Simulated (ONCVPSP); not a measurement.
PBE ONCV dataset for Ti (Z = 22), fully relativistic all-electron reference.

- Element: titanium (Ti)
- Generator: ONCVPSP 4.0.1
- Type: optimised norm-conserving Vanderbilt (ONCV)
- Functional: PBE
- Relativity: fully relativistic
- Frozen core: [Ar]
- Valence charge: 4
- Reference configuration: 3d2 (charge +2)
- Partial waves: s scattering state at 0.19 Ha: rc 1.60 bohr, ncon 4, nbas 9, qcut 5.1 1/bohr, 2 projectors, debl 2.5 Ha; p scattering state at 0.31 Ha: rc 1.50 bohr, ncon 3, nbas 7, qcut 5.3 1/bohr, 2 projectors, debl 3.7 Ha; 3d: rc 1.50 bohr, ncon 4, nbas 8, qcut 8.8 1/bohr, local
- Local potential: the d channel
- Core correction: none

Open shells are filled in proportion to 2j + 1.

Is a potential produced?

No. ONCVPSP 4.0.1 stopped with "optimize: ERROR ps0norm > uunorm, code will stop": the continuity conditions at rc already need more norm inside rc than the all-electron wave has, so norm conservation cannot be met. It happened in the s channel.

The ONCVPSP run behind this lasted 0.83 s of wall time on one thread (processor not recorded).
